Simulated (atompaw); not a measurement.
## Building the PAW (atompaw) potential for Pb (Z = 82) (LDA (PW92), scalar-relativistic).

| Property | Result |
| --- | --- |
| Element | Pb (Z = 82) |
| Generator | atompaw 4.2.0.5 |
| Type | PAW |
| Functional | LDA (PW92) |
| Relativity | scalar-relativistic |
| Frozen core | [Xe] 4f14 5d10 |
| Valence charge | 4 |
| Reference configuration | 6s2 6p1.5 (charge +0.5) |
| Partial waves | 6s (bound); 6s channel at 3.45 Ry; 6p (bound); 6p channel at 0.25 Ry |
| Local potential | ultrasoft scheme with l = 2 at 0 Ry, radius 2.55 bohr |
| Core correction | smooth core density matched at 2.50 bohr |
| Augmentation charge | sinc compensation charge, radius 2.30 bohr; PAW radius 2.85 bohr; waves and projectors: bloechl |

Problem. Does the generator finish with these settings?

Solution. No. atompaw 4.2.0.5 stopped with "atompaw: terminating projector 1000": the iteration for the Blöchl projector did not settle.

Time and hardware: the atompaw run behind this lasted 14 s of wall time on one thread (processor not recorded).
